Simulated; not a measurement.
Consider the ligand exchange at the Si–N bond: `CN[Si](F)(F)F` + NH₃ → `N[Si](F)(F)F` + CH₃NH₂.

Computed with an electronic-structure code on PBE0-D4/def2-TZVP structures; ΔE is electronic, products minus reactants. CBS: MP2 limit from def2 TZ/QZ plus the TZ coupled-cluster correction, frozen cores. This one scheme is used for every species. DFT in def2-TZVPP. B3LYP here is the variant with VWN-RPA as its local correlation; programs differ in this. HSE06 is defined as in plane-wave codes. One conformer a species, not always the lowest.

| level | ΔE (kJ/mol) | difference from CCSD(T)/CBS |
| --- | --- | --- |
| LDA (SPW92) | 2.6 | -0.9 |
| PBE-D4 | 3.8 | 0.3 |
| revPBE-D4 | 4.8 | 1.3 |
| BLYP-D4 | 5.3 | 1.8 |
| r2SCAN-D4 | 2.5 | -1.0 |
| B97M-V | 1.9 | -1.6 |
| PBE0-D4 | 3.0 | -0.5 |
| B3LYP-D4 | 4.3 | 0.8 |
| r2SCANh-D4 | 2.3 | -1.2 |
| r2SCAN0-D4 | 2.0 | -1.5 |
| HSE06-D4 | 2.9 | -0.6 |
| BHLYP-D4 | 3.5 | 0.0 |
| CAM-B3LYP-D4 | 3.0 | -0.5 |
| ωB97X-V | 2.7 | -0.8 |
| ωB97M-V | 2.7 | -0.8 |
| PBE-QIDH | 1.6 | -1.9 |
| revPBE | -0.1 | -3.6 |
| BLYP | -0.2 | -3.7 |
| r2SCAN | 1.5 | -2.0 |
| PBE0 | 0.3 | -3.2 |
| B3LYP | -0.2 | -3.7 |
| r2SCANh | 1.3 | -2.2 |
| HSE06 | 0.3 | -3.2 |
| BHLYP | -0.5 | -4.0 |
| CAM-B3LYP | 0.2 | -3.3 |
| LC-ωPBE | 0.4 | -3.1 |
| RPA@PBE/def2-TZVPP | 4.1 | 0.6 |
| HF/def2-SVP | 0.0 | -3.5 |
| CCSD/def2-SVP | 3.6 | 0.1 |
| CCSD(T)/def2-SVP | 4.4 | 0.9 |
| HF/def2-TZVPP | -2.2 | -5.7 |
| MP2/def2-TZVPP | 3.6 | 0.1 |
| SCS-MP2/def2-TZVPP | 2.8 | -0.7 |
| CCSD/def2-TZVPP | 2.5 | -1.0 |
| CCSD(T)/def2-TZVPP | 3.3 | -0.2 |
| HF/def2-QZVPP | -2.1 | -5.6 |
| MP2/def2-QZVPP | 3.7 | 0.2 |
| HF/CBS(def2) | -2.1 | -5.6 |
| MP2/CBS(def2) | 3.7 | 0.2 |
| CCSD/CBS(def2) | 2.7 | -0.8 |
| CCSD(T)/CBS | 3.5 | 0 |

Largest T1 diagnostic among the species: 0.011.

The D4 term adds +4.5 kJ/mol with B3LYP and +2.7 kJ/mol with PBE0; it sums over pairs of atoms, weighted by their polarisabilities, and B3LYP, whose exchange is more repulsive, gets the larger term. Leaving LDA and LC-ωPBE aside and taking each functional with its dispersion term where it has one, the values, not all of them listed here, spread over 4.1 kJ/mol, from B2PLYP to BLYP-D4. In def2-TZVPP, CCSD(T) changes the Hartree–Fock value by +5.5 kJ/mol (the triples alone add +0.8 kJ/mol) and MP2 changes it by +5.7 kJ/mol.

CCSD(T)/CBS has its own doubt, a few kJ/mol and more with outer-core shells, so smaller differences from it don't rank the levels.

Wall-clock times of runs on species here (4 to 10 atoms): revPBE-D4/def2-TZVPP single point (4 runs), 0.56 to 3.4 s each on 2 to 4 threads; BHLYP-D4/def2-TZVPP single point (4 runs), 0.97 to 6 s each on 2 to 4 threads; B3LYP-D4/def2-TZVPP single point (4 runs), 0.83 to 8.5 s each on 2 to 4 threads; HSE06-D4/def2-TZVPP single point, 3.7 s on 4 threads; CCSD(T)/def2-TZVPP single point (4 runs), 1.6 s to 2.7 min each on 2 to 4 threads, plus one NVIDIA H100 GPU for one of the runs; PBE0-D4/def2-TZVP vibrational analysis (4 runs), 7.5 s to 3 min each on 2 to 4 threads. The processor was AMD EPYC 7R13 (where recorded). Some hosts and some GPUs were shared, and the program was a development build.
